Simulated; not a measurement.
Molecule: C3 (charge 0, singlet). 
Structure (B3LYP-D3(BJ)/def2-TZVP minimum search):
SMILES: [C]=C=[C]
```xyz
3

C      0.0000     0.0000    -1.2873
C      0.0000     0.0000     0.0000
C      0.0000     0.0000     1.2873
```

Quantity: vertical electron affinity (to the doublet state of charge -1; a negative value means that the extra electron is unbound and the number depends on the basis; each state is the SCF solution reached for its spin; the UHF <S^2> is 0.86 for the doublet (pure: 0.75); for the singlet the Hartree-Fock reference is unstable and T1 is 0.023), in eV. Conventions: valence correlation only, UHF/UKS for unpaired electrons, spin-orbit terms neglected. Non-relativistic. Anions need diffuse functions: plain sets have none, and the def2-D sets add few, on some elements no p functions. CBS marks a two-point X^-3 extrapolation of the correlation energy; Hartree-Fock from the larger set. [CCSD(T)-MP2]/basis is that difference in the basis named.

```csv
level,program,vertical electron affinity (eV)
HF/aug-cc-pVTZ,unnamed code,1.83
B3LYP/def2-TZVPD,unnamed code,2.16
PBE0/def2-TZVPD,unnamed code,2.20
wB97X-V/def2-TZVPD,unnamed code,2.13
wB97X/def2-TZVPD,unnamed code,2.22
B2PLYP/def2-TZVPD,unnamed code,1.93
MP2/aug-cc-pVDZ,unnamed code,1.58
MP2/aug-cc-pVTZ,unnamed code,1.69
CCSD(T)/aug-cc-pVTZ,unnamed code,1.91
"RI-MP2/CBS(aug-cc-pVTZ,aug-cc-pVQZ)+[CCSD(T)-MP2]/aug-cc-pVTZ",unnamed code,1.96
```
